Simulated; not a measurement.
Tl III, 79 electrons, occupied as [Xe] 4f14 5d10 6s1. Method: scalar-relativistic Kohn-Sham, SCAN, spin-unpolarised, spherical densities, finite nucleus; meta-GGA in the generalised Kohn-Sham scheme; Fermi nuclear charge, rms radius 5.4759 fm; computed with a radial shooting solver on a logarithmic mesh with Libxc functionals.

Radial electron density D(r) = 4 pi r^2 rho(r):

| r (bohr) | D(r) (e/bohr) |
|---|---|
| 0.0021 | 32.33 |
| 0.002445 | 39.04 |
| 0.002846 | 46.72 |
| 0.003313 | 55.29 |
| 0.003857 | 64.64 |
| 0.004491 | 74.47 |
| 0.005228 | 84.39 |
| 0.006086 | 93.82 |
| 0.007085 | 102.1 |
| 0.008248 | 108.4 |
| 0.009602 | 112.2 |
| 0.01127 | 112.9 |
| 0.01312 | 110.7 |
| 0.01527 | 106.6 |
| 0.01778 | 102.3 |
| 0.0207 | 100.0 |
| 0.02409 | 102.1 |
| 0.02805 | 110.0 |
| 0.03265 | 122.9 |
| 0.03801 | 137.8 |
| 0.04426 | 149.5 |
| 0.05152 | 153.1 |
| 0.05998 | 146.6 |
| 0.06982 | 133.4 |
| 0.08194 | 121.5 |
| 0.09539 | 120.2 |
| 0.111 | 129.7 |
| 0.1293 | 141.1 |
| 0.1505 | 141.2 |
| 0.1752 | 124.3 |
| 0.204 | 98.84 |
| 0.2375 | 81.65 |
| 0.2764 | 81.61 |
| 0.3218 | 91.33 |
| 0.3746 | 94.71 |
| 0.4361 | 82.85 |
| 0.5077 | 61.20 |
| 0.5958 | 40.76 |
| 0.6937 | 29.89 |
| 0.8075 | 25.42 |
| 0.9401 | 22.77 |
| 1.094 | 19.02 |
| 1.274 | 14.17 |
| 1.483 | 9.520 |
| 1.727 | 5.946 |
| 2.01 | 3.471 |
| 2.34 | 1.863 |
| 2.724 | 0.8977 |
| 3.172 | 0.3757 |
| 3.722 | 0.1237 |
| 4.333 | 0.03434 |
| 5.044 | 0.007324 |
| 5.872 | 0.001146 |
| 6.836 | 0.0001248 |

D(r) has 4 maxima, at r = 0.0107, 0.0503, 0.140, 0.360 bohr, and minima at 0.0210, 0.0902, 0.255 bohr, inside which lie 1.88, 11.03, 30.00 electrons.

Timing: the calculation behind this took 0.17 s of wall time on one thread (processor not recorded).
